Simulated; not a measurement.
Abridged output of a molecular run:

```
Functional definition: HF
1243 factors; integrals over basis functions are off by at most 9.5e-4 eV
mean field evaluation 1: about -9204.3232 eV, gradient 4.1e1 eV
mean field evaluation 2: about -9204.5024 eV, gradient 4.2e1 eV
mean field evaluation 4: about -9207.4244 eV, gradient 3.0e0 eV
mean field evaluation 8: about -9207.4589 eV, gradient 2.5e-1 eV
mean field -9207.45911522 eV, -338.3678814446 hartree, gradient 1.7e-6 eV, S^2 0.000000; 0 other end points of the search recorded, 0 dependent functions left out
5 core orbitals not correlated: weight in the atoms' cores, before any rotation towards them, 1.000 or more for the frozen orbitals, at most 0.000 for the correlated occupied ones
reference -9207.45911522 eV, -338.3678814446 hartree; 15, 15 occupied and 177, 177 virtual orbitals, 1243 factors
second order -27.04237302 eV of doubles, -0.00000000 eV of singles
cycle   1  -26.87086629 eV  change    1.7e-1 eV  update   1.0e-1
cycle   2  -27.40928564 eV  change   -5.4e-1 eV  update   2.7e-2
cycle   3  -27.52979550 eV  change   -1.2e-1 eV  update   1.4e-2
cycle   4  -27.51262044 eV  change    1.7e-2 eV  update   2.8e-3
cycle   5  -27.51139235 eV  change    1.2e-3 eV  update   1.2e-3
cycle   6  -27.51218626 eV  change   -7.9e-4 eV  update   3.4e-4
cycle   7  -27.51200286 eV  change    1.8e-4 eV  update   1.1e-4
cycle   8  -27.51191894 eV  change    8.4e-5 eV  update   3.8e-5
cycle   9  -27.51193009 eV  change   -1.1e-5 eV  update   1.4e-5
perturbative correction -0.88295230 eV, -0.0324478986 hartree
Total energy: -9235.85399762 eV, -339.4113741257 hartree
```

Its atoms:

Cartesian coordinates in Å:
```
C -0.070 0.626 -0.891
O -0.315 -0.614 -0.252
B 0.029 -0.853 1.019
F -0.233 -2.035 1.546
F 0.629 0.049 1.788
H 0.561 0.449 -1.763
H -1.023 1.041 -1.222
H 0.423 1.336 -0.224
```

Q: Which basis set was used?
A. cc-pV(Q+d)Z
B. def2-TZVPP
C. def2-QZVPP
D. def2-SVP

A: B. It gives 197 functions.

Q: Write the keys of the input that set method, charge and spin (a neutral closed shell needs none for the last two).

A: 
```yaml
correlation: {method: ccsd_t}
```

Wall-clock times of runs on this molecule (8 atoms): CCSD(T)/def2-SVP single point, 4.2 s; CCSD(T)/def2-TZVPP single point, 1.9 min. They ran on 2 threads (processor not recorded). The program was a development build.
